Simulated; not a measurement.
Reactions of CH$_{5}$BFNO, SMILES `OCNBF`.

Isolated molecules relaxed with PBE0-D4/def2-TZVP; ΔE leaves out vibrations. CBS: MP2 limit from def2 TZ/QZ plus the TZ coupled-cluster correction, frozen cores. This one scheme is used for every species. Functionals use def2-TZVPP. B3LYP here is the variant with VWN-RPA as its local correlation; programs differ in this. Elements past krypton have def2 core potentials. For Ge, Sn outer-core shells are correlated without core-valence functions, which leaves a few kJ/mol of doubt a bond. Scalar relativity is left out up to krypton. Each species was taken in one conformer, which may not be the lowest.

| reaction | CCSD/CBS(def2) (kJ/mol) | B3LYP-D4 (kJ/mol) | ωB97X-V (kJ/mol) | CCSD(T)/CBS(def2) (kJ/mol) |
| --- | --- | --- | --- | --- |
| `OCNBF` + H₂ → `CNBF` + H₂O | -95 | -85 | -84 | -92 |
| `OCNBF` + `C[O][Sn]([OH])([F])[F]` → `OBNCO` + `C[O][Sn]([F])([F])[F]` | -1 | -3 | -4 | -2 |
| `OCNBF` + H₂ → `BNCO` + H–F | 99 | 108 | 106 | 100 |
| `OCNBF` → `NBOCF` | 19 | 13 | 13 | 19 |
| `OCNBF` + `C=N[SiH2]N` → `C=NBF` + `N[SiH2]NCO` | 27 | 19 | 25 | 26 |
| `OCNBF` + `C[N]([GeH3])[SiH2]O` → `C[N]([GeH3])BF` + `OCN[SiH2]O` | -6 | -6 | -8 | -7 |
| `OCNBF` + H₂O → `OBNCO` + H–F | 18 | 19 | 19 | 16 |
| `OCNBF` + `NCC[CH2][AlH2]` → `FBC[CH2][AlH2]` + `NCNCO` | 136 | 136 | 133 | 134 |
| `OCNBF` + `[SnH4]` → `FBN[CH2][SnH3]` + H₂O | -46 | -35 | -28 | -49 |
| `OCNBF` → `NC(O)BF` | 141 | 140 | 138 | 139 |

Largest T1 diagnostic: 0.015, for `C[O][Sn]([F])([F])[F]`.

Wall times of runs on species here (2 to 15 atoms): PBE0-D4/def2-TZVPP single point (22 runs), 0.05 to 6.5 s each on 2 to 4 threads, plus one NVIDIA H100 GPU for one of the runs; PBE0-D4/def2-TZVP vibrational analysis (12 runs), 0.15 s to 3.5 min each on 2 to 4 threads, plus one NVIDIA H100 GPU for one of the runs. They ran on various AMD EPYC, Arm Neoverse and Intel Xeon processors (where recorded). Some hosts and some GPUs were shared with other jobs. The program was a development build.
